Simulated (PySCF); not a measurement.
Choosing a molecule for a target property.

Each SMILES stands for a single optimised conformer of the isolated species, non-relativistic unless stated; the electronic structure was computed with PySCF and density fitting.

Dipoles, sizes and rotational constants follow the conformer. The torsions of the flexible species, by atom-mapped SMILES:
- `[CH:1]#[C:2][c:3]1[cH:4][cH:5][cH:6][c:7]([O:8][CH3:9])[cH:10]1`: C6–C7–O8–C9 180°
- `[CH3:1][CH2:2][Si@@H:3]([CH2:4][Cl:5])[C@@H:6]([CH3:7])[F:8]`: C1–C2–Si3–C4 54°, C2–Si3–C4–Cl5 50°, C2–Si3–C6–C7 54°
- `[CH3:1][CH2:2][S:3][CH2:4][CH3:5]`: C1–C2–S3–C4 -79°, C2–S3–C4–C5 -81°

The conformers of `Cl[C@]12C[C@@H]3[C@H](C1)[C@@H]3C2`, `FC1=CCCP1C(F)(F)F` and `OCC[C@H]([SiH3])[SiH2]C(F)F` aren't listed.

Question: Wanted: HOMO–LUMO gap between 8.2 eV and 8.7 eV (PBE0/pcSseg-1) and HOMO energy below -7.4 eV (PBE0/pcSseg-1), at GFN2-xTB geometries. Which candidate meets both?
A. `C#Cc1cccc(OC)c1`
B. `CCSCC`
C. `N#Cc1cc2nn[nH]c2cc1[SiH3]`
D. `FC(P1CCC=C1F)(F)F`
E. `CC[Si@@H](CCl)[C@@H](C)F`
F. `OCC[C@H]([SiH3])[SiH2]C(F)F`
G. `Cl[C@]12C[C@@H]3[C@H](C1)[C@@H]3C2`

Answer: E. Computed values:
```csv
species,HOMO–LUMO gap,HOMO energy
C#Cc1cccc(OC)c1,5.56 eV,-6.54 eV
N#Cc1cc2nn[nH]c2cc1[SiH3],5.68 eV,-7.77 eV
FC(P1CCC=C1F)(F)F,6.75 eV,-7.37 eV
CCSCC,7.53 eV,-6.24 eV
OCC[C@H]([SiH3])[SiH2]C(F)F,7.99 eV,-7.48 eV
CC[Si@@H](CCl)[C@@H](C)F,8.37 eV,-7.90 eV
Cl[C@]12C[C@@H]3[C@H](C1)[C@@H]3C2,9.11 eV,-8.05 eV
```

Timing: 7 timed runs behind this (PBE0/pcSseg-1 NMR shielding; inputs of 15 to 21 atoms) took 12 s to 2.4 min of wall time each (median 53 s), on one thread of various Arm Neoverse and Intel Xeon processors (where recorded). Some hosts were shared with other jobs, which can slow a run.
